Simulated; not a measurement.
Born–Oppenheimer molecular dynamics of FH₇OSi₂ (11 atoms, charge 0, multiplicity 1). It starts at the highest image of a converged band, a first-order saddle point between two minima.

Computed with RKS BHLYP-D4/cc-pVDZ.

```json
{
  "ensemble": "NVE (velocity Verlet)",
  "time step": "0.5 fs",
  "steps asked": "200",
  "starting velocities drawn for": "300 K",
  "seed": "9214"
}
```

Frames 2.5 fs apart, positions in Å, forces in eV/Å.

Velocities at 30 fs (Å/ps):

```
Si -5.62 -1.96 0.25
F 9.07 5.69 -0.29
H 19.42 2.90 20.64
H -20.51 -8.35 -5.56
Si 1.25 0.18 -0.63
H 33.03 15.41 -7.47
O -1.20 -5.09 0.35
H 3.07 -11.83 -14.03
H -28.84 14.52 -3.96
H -10.03 12.84 6.03
H -26.08 -2.25 14.72
```

```xyz
11
Properties=species:S:1:pos:R:3:forces:R:3 time_fs=30 energy_less_start_eV=-0.119 T=403
Si -0.415 -0.315 -0.680 -1.08 0.03 0.16
F 1.182 1.166 -0.725 3.02 -0.27 -0.13
H 0.240 -0.648 -1.958 0.00 0.08 -0.13
H -1.695 -1.032 -0.759 -0.46 -0.26 0.09
Si 0.716 -0.948 1.295 -0.58 -0.38 0.25
H 0.356 1.590 -0.661 -1.39 1.70 0.24
O -1.040 1.397 -0.517 0.09 -1.01 -0.38
H 0.714 0.207 2.211 0.09 0.21 0.09
H 0.027 -2.074 2.001 -0.22 0.16 -0.13
H 2.070 -1.494 1.138 0.42 0.20 -0.35
H -1.613 1.758 -1.204 0.10 -0.46 0.28
11
Properties=species:S:1:pos:R:3:forces:R:3 time_fs=32.5 energy_less_start_eV=-0.274 T=535
Si -0.431 -0.319 -0.679 -1.49 -0.01 0.39
F 1.209 1.180 -0.726 1.55 0.51 0.00
H 0.289 -0.640 -1.913 -0.07 -0.02 -0.38
H -1.753 -1.057 -0.770 0.32 0.13 0.07
Si 0.719 -0.948 1.294 -1.25 -0.49 -0.11
H 0.396 1.676 -0.672 -0.31 0.49 0.16
O -1.043 1.382 -0.517 0.28 -0.80 -0.40
H 0.725 0.190 2.183 0.07 0.71 0.48
H -0.049 -2.033 1.987 0.02 0.09 -0.11
H 2.062 -1.459 1.142 0.75 -0.12 -0.38
H -1.673 1.736 -1.156 0.14 -0.50 0.27
11
Properties=species:S:1:pos:R:3:forces:R:3 time_fs=35 energy_less_start_eV=-0.307 T=565
Si -0.449 -0.324 -0.677 -1.22 -0.04 0.30
F 1.241 1.196 -0.726 -0.62 2.00 0.17
H 0.332 -0.632 -1.889 -0.31 -0.02 -0.28
H -1.793 -1.075 -0.777 0.70 0.32 0.05
Si 0.718 -0.949 1.292 -1.01 -0.09 -0.10
H 0.418 1.787 -0.674 1.42 -1.47 0.04
O -1.045 1.365 -0.518 0.92 -0.76 0.04
H 0.739 0.211 2.181 0.05 0.42 0.27
H -0.124 -1.987 1.967 0.24 -0.04 -0.02
H 2.095 -1.430 1.124 0.22 -0.12 -0.25
H -1.727 1.687 -1.095 -0.39 -0.19 -0.21
11
Properties=species:S:1:pos:R:3:forces:R:3 time_fs=37.5 energy_less_start_eV=-0.424 T=664
Si -0.470 -0.329 -0.675 -0.68 0.08 0.12
F 1.272 1.217 -0.727 0.05 1.57 0.14
H 0.357 -0.625 -1.882 -0.52 0.01 -0.05
H -1.795 -1.077 -0.781 0.50 0.15 0.02
Si 0.716 -0.951 1.290 -0.41 0.61 0.07
H 0.515 1.823 -0.673 0.78 -1.04 0.02
O -1.043 1.344 -0.519 0.33 -0.56 -0.30
H 0.756 0.255 2.194 0.01 -0.27 -0.21
H -0.185 -1.943 1.946 0.39 -0.20 0.11
H 2.140 -1.408 1.092 -0.55 -0.04 -0.06
H -1.799 1.624 -1.042 0.10 -0.32 0.14
11
Properties=species:S:1:pos:R:3:forces:R:3 time_fs=40 energy_less_start_eV=-0.380 T=628
Si -0.493 -0.334 -0.672 0.18 0.30 0.12
F 1.304 1.242 -0.727 3.58 -1.56 -0.16
H 0.352 -0.617 -1.878 -0.54 0.03 0.03
H -1.769 -1.070 -0.784 -0.18 -0.27 -0.02
Si 0.713 -0.950 1.288 -0.16 1.07 0.04
H 0.638 1.814 -0.669 -2.75 2.16 0.27
O -1.041 1.322 -0.522 -0.29 -0.41 -0.50
H 0.774 0.285 2.196 -0.02 -0.62 -0.43
H -0.224 -1.911 1.931 0.44 -0.33 0.23
H 2.155 -1.389 1.055 -0.82 -0.07 0.07
H -1.865 1.543 -0.981 0.57 -0.29 0.36
11
Properties=species:S:1:pos:R:3:forces:R:3 time_fs=42.5 energy_less_start_eV=-0.533 T=758
Si -0.515 -0.338 -0.670 1.07 0.17 0.30
F 1.345 1.265 -0.727 0.24 1.08 0.14
H 0.315 -0.609 -1.874 -0.37 0.00 -0.12
H -1.754 -1.079 -0.788 -0.73 -0.51 -0.03
Si 0.709 -0.948 1.287 -0.50 1.07 -0.22
H 0.644 1.893 -0.653 0.33 -0.70 -0.05
O -1.039 1.298 -0.526 0.10 -0.19 -0.14
H 0.791 0.280 2.174 -0.05 -0.43 -0.25
H -0.236 -1.898 1.930 0.46 -0.37 0.28
H 2.124 -1.374 1.022 -0.46 -0.24 0.07
H -1.903 1.446 -0.901 -0.11 0.12 0.01
11
Properties=species:S:1:pos:R:3:forces:R:3 time_fs=45 energy_less_start_eV=-0.527 T=754
Si -0.535 -0.342 -0.666 0.97 -0.60 0.44
F 1.388 1.291 -0.727 -1.37 2.24 0.33
H 0.257 -0.600 -1.878 -0.09 -0.05 -0.33
H -1.778 -1.115 -0.793 -0.43 -0.23 0.06
Si 0.704 -0.944 1.285 -1.20 0.55 -0.56
H 0.653 1.944 -0.639 1.74 -2.00 -0.25
O -1.037 1.273 -0.531 -0.28 0.28 -0.12
H 0.805 0.252 2.139 -0.02 0.21 0.21
H -0.220 -1.907 1.945 0.45 -0.29 0.24
H 2.068 -1.374 0.993 0.30 -0.46 -0.06
H -1.944 1.355 -0.819 -0.07 0.34 0.04
11
Properties=species:S:1:pos:R:3:forces:R:3 time_fs=47.5 energy_less_start_eV=-0.600 T=815
Si -0.553 -0.347 -0.662 0.34 -1.57 0.27
F 1.427 1.322 -0.726 1.81 -0.81 -0.09
H 0.193 -0.594 -1.900 0.08 -0.07 -0.32
H -1.826 -1.165 -0.795 0.26 0.25 0.18
Si 0.696 -0.938 1.282 -1.40 -0.10 -0.74
H 0.745 1.896 -0.637 -1.53 1.08 0.16
O -1.036 1.250 -0.537 -1.27 0.69 -0.19
H 0.818 0.235 2.115 0.04 0.68 0.53
H -0.178 -1.932 1.974 0.39 -0.12 0.14
H 2.027 -1.401 0.960 0.63 -0.47 -0.13
H -1.984 1.284 -0.734 0.65 0.46 0.18
11
Properties=species:S:1:pos:R:3:forces:R:3 time_fs=50 energy_less_start_eV=-0.650 T=858
Si -0.570 -0.356 -0.657 0.23 -2.26 -0.21
F 1.472 1.352 -0.726 1.36 -0.61 -0.06
H 0.133 -0.593 -1.939 0.07 -0.06 0.01
H -1.860 -1.200 -0.786 0.58 0.50 0.26
Si 0.686 -0.932 1.277 -0.61 -0.31 -0.52
H 0.760 1.897 -0.627 -1.24 0.80 0.13
O -1.040 1.229 -0.543 -0.88 1.06 0.05
H 0.833 0.255 2.120 0.03 0.33 0.26
H -0.114 -1.964 2.011 0.25 0.06 0.04
H 2.020 -1.454 0.921 0.13 -0.11 0.00
H -1.994 1.241 -0.639 0.09 0.60 0.04
11
Properties=species:S:1:pos:R:3:forces:R:3 time_fs=52.5 energy_less_start_eV=-0.582 T=801
Si -0.587 -0.369 -0.652 0.48 -2.33 -0.64
F 1.520 1.380 -0.725 -2.24 1.78 0.44
H 0.077 -0.594 -1.978 0.04 -0.04 0.37
H -1.861 -1.208 -0.761 0.37 0.38 0.26
Si 0.674 -0.927 1.271 0.40 -0.23 -0.11
H 0.714 1.938 -0.611 2.16 -1.72 -0.36
O -1.047 1.212 -0.548 -0.40 1.35 0.15
H 0.849 0.293 2.140 -0.04 -0.34 -0.25
H -0.035 -1.993 2.051 0.05 0.19 -0.03
H 2.020 -1.514 0.881 -0.45 0.33 0.16
H -1.997 1.233 -0.542 -0.36 0.62 0.02
11
Properties=species:S:1:pos:R:3:forces:R:3 time_fs=55 energy_less_start_eV=-0.660 T=866
Si -0.602 -0.388 -0.649 0.64 -1.62 -0.68
F 1.562 1.413 -0.723 -0.41 0.33 0.16
H 0.024 -0.598 -1.996 0.14 -0.06 0.44
H -1.842 -1.194 -0.722 -0.26 -0.11 0.20
Si 0.664 -0.923 1.265 0.91 -0.24 0.17
H 0.772 1.895 -0.612 0.25 -0.27 -0.07
O -1.056 1.200 -0.554 -1.06 1.38 0.24
H 0.863 0.313 2.146 -0.07 -0.61 -0.50
H 0.047 -2.011 2.090 -0.18 0.25 -0.07
H 1.995 -1.555 0.851 -0.51 0.55 0.18
H -2.013 1.261 -0.444 0.56 0.41 -0.06
11
Properties=species:S:1:pos:R:3:forces:R:3 time_fs=57.5 energy_less_start_eV=-0.600 T=817
Si -0.616 -0.409 -0.647 0.46 -0.67 -0.30
F 1.604 1.446 -0.721 2.72 -1.42 -0.29
H -0.019 -0.607 -1.990 0.31 -0.12 0.18
H -1.839 -1.187 -0.670 -0.75 -0.50 0.12
Si 0.655 -0.919 1.259 0.78 -0.43 0.21
H 0.828 1.842 -0.616 -2.94 1.48 0.37
O -1.068 1.193 -0.558 -0.65 1.11 0.22
H 0.874 0.299 2.124 -0.03 -0.32 -0.35
H 0.118 -2.014 2.124 -0.40 0.23 -0.08
H 1.943 -1.564 0.830 -0.04 0.45 0.02
H -2.002 1.313 -0.349 0.54 0.18 -0.11
```

Of the whole run (100 fs, mean temperature of the second half 724 K): The conserved energy stayed within 0.22 meV per atom of its start (net change -0.17 meV per atom), so the integration is sound. The kinetic energy rose, since the run started high on the potential surface and went downhill. It ends in pieces (FH + H6OSi2), so much of that is their flight and rotation, not heat. A run of 0.1 ps of so small a system gives no equilibrium averages. The orbitals stay closed-shell, which can raise the energy where a bond breaks towards radicals; this wasn't checked here.

Time of the run: 3.8 min on 2 threads of AMD EPYC 9R45 96-Core Processor (Zen 5), with other jobs on the host, peak memory 0.23 GiB.
